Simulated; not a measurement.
# Relative stability

The two ends of one reaction step of C₂H₉AlS, closed shell (PBE0-D4/def2-TZVP).

A:

```
atom    x (Å)    y (Å)    z (Å)
 Al1   0.3950   0.1383   0.1573
  S2   2.0417   1.3457  -0.6701
  C3  -1.2127   1.0449   0.7891
  C4   0.7659  -1.7615   0.3798
  H5  -0.3467  -0.0689  -2.2336
  H6  -0.9395  -0.4504  -1.9727
  H7   1.3777   2.5085  -0.5603
  H8  -1.0698   1.4022   1.8147
  H9  -1.4655   1.9161   0.1788
 H10  -2.0789   0.3770   0.8006
 H11   1.1381  -1.9616   1.3904
 H12  -0.1319  -2.3719   0.2453
 H13   1.5266  -2.1182  -0.3194
```

B:

Al1  (-0.429, -0.235, -0.326)
S2  (1.572, 1.327, -0.795)
C3  (-1.361, 0.927, 0.962)
C4  (0.603, -1.782, 0.323)
H5  (2.010, 0.682, -1.889)
H6  (-0.976, -0.275, -1.834)
H7  (0.890, 2.228, -1.522)
H8  (-0.756, 1.146, 1.848)
H9  (-1.676, 1.881, 0.528)
H10  (-2.273, 0.434, 1.320)
H11  (1.189, -1.551, 1.219)
H12  (-0.077, -2.597, 0.595)
H13  (1.286, -2.187, -0.430)
(Å)

Computed with an electronic-structure code (basis: def2-TZVPP); correlated methods freeze the cores. B3LYP uses VWN-RPA correlation.

Problem. Which structure is lower at CCSD(T), and by how much? (To be estimated.)

Solution. By the calculation: A, by 14.86 kcal/mol (electronic energy, against the other). By their contacts, A is a complex of C₂H₇AlS ([CH3][Al]([CH3])[SH]) + H₂ and B is C₂H₉AlS ([CH3][AlH]([CH3])[SH2]).

All methods give the same order:

```json
{"method": "SPW92", "E(B) − E(A) (kcal/mol)": "13.08"}
{"method": "PBE-D4", "E(B) − E(A) (kcal/mol)": "15.35"}
{"method": "BLYP-D4", "E(B) − E(A) (kcal/mol)": "15.58"}
{"method": "r2SCAN-D4", "E(B) − E(A) (kcal/mol)": "15.98"}
{"method": "B97M-V", "E(B) − E(A) (kcal/mol)": "13.27"}
{"method": "PBE0-D4", "E(B) − E(A) (kcal/mol)": "14.92"}
{"method": "B3LYP-D4", "E(B) − E(A) (kcal/mol)": "15.18"}
{"method": "r2SCAN0-D4", "E(B) − E(A) (kcal/mol)": "15.58"}
{"method": "BHLYP-D4", "E(B) − E(A) (kcal/mol)": "14.58"}
{"method": "CAM-B3LYP-D4", "E(B) − E(A) (kcal/mol)": "14.28"}
{"method": "wB97X-V", "E(B) − E(A) (kcal/mol)": "14.45"}
{"method": "wB97M-V", "E(B) − E(A) (kcal/mol)": "15.24"}
{"method": "B2PLYP", "E(B) − E(A) (kcal/mol)": "15.69"}
{"method": "PBE-QIDH", "E(B) − E(A) (kcal/mol)": "15.26"}
{"method": "RPA on PBE", "E(B) − E(A) (kcal/mol)": "13.43"}
{"method": "HF", "E(B) − E(A) (kcal/mol)": "14.39"}
{"method": "MP2", "E(B) − E(A) (kcal/mol)": "16.55"}
{"method": "CCSD", "E(B) − E(A) (kcal/mol)": "14.44"}
{"method": "CCSD(T)", "E(B) − E(A) (kcal/mol)": "14.86"}
```

T1 diagnostic: at most 0.010.

Labels in which every atom is bracketed show which atoms are joined, not bond orders.

For scale, one of the runs: CCSD(T)/def2-TZVPP, 272 basis functions, launched by `dft run in.yaml --threads 4 --pin off --events-out ev --progress --plain --max-ram 9574MiB`. Hardware: 4 CPU threads of an Arm Neoverse V2, shared host. Wall time 110 s; peak host memory 6.8 GiB.
